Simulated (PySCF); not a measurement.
Cl4Si, charge -1, doublet, geometry from GFN2-xTB (a state made from the parent by changing its charge; the spin is typed, not shown lowest); PySCF with HF/STO-3G.

This input is right and runs as meant.

Here is a job for PySCF.
```python
from pyscf import gto, scf

mol = gto.M(
    atom='''
Cl   -1.29762679   -1.06083468   -0.81742222
Si   -0.10681316    0.18839100    0.32264875
Cl   -0.84733097    2.10540791   -0.69529212
Cl    0.47552690   -1.44964096    1.81839451
Cl    1.75739464    0.24992220   -0.57139091
''',
    basis='sto-3g',
    charge=-1,
    spin=1,
    verbose=5,
)

mf = scf.UHF(mol)
mf.kernel()
```

It converges to -2104.06357 Eh.

Edit:
```diff
     basis='sto-3g',
-    charge=-1,
     spin=1,
```

Q: Predict the outcome of the edited job.

A: The charge was left out. The program stops before any SCF cycle: `RuntimeError: Electron number 82 and spin 1 are not consistent`.

Edit:
```diff
     basis='sto-3g',
-    charge=-1,
+    charge=0,
     spin=1,
```

Q: Predict the outcome of the edited job.

A: The charge was typed as 0. The program stops before any SCF cycle: `RuntimeError: Electron number 82 and spin 1 are not consistent`.

Edit:
```diff
     spin=1,
+    unit='Bohr',
 )
```

Q: Predict the outcome of the edited job.

A: unit='Bohr' was typed over coordinates in ångström. The run ends without an error, but with the wrong result: -2094.41234 Eh against -2104.06357 Eh for the correct input (9.65 Eh). Signs: nuclear repulsion 949.09 Eh in place of 502.24 Eh; <S^2> 0.75 in place of 0.76.

Edit:
```diff
-mf = scf.UHF(mol)
+mf = scf.RHF(mol)
 mf.kernel()
```

Q: What does the program do after this edit?

A: A restricted method was typed for an open shell. The run ends without an error, but with the result of another method (restricted open-shell): -2104.06123 Eh against -2104.06357 Eh for the correct input (1.47 kcal/mol). Signs: <S^2> 0.75 in place of 0.76.

Edit:
```diff
 mf = scf.UHF(mol)
-mf.kernel()
+mf.kernel
+print('E =', mf.e_tot)
```

Q: Predict the outcome of the edited job.

A: mf.kernel was named but not called. No SCF is run; the script ends without an error and prints an energy of 0.
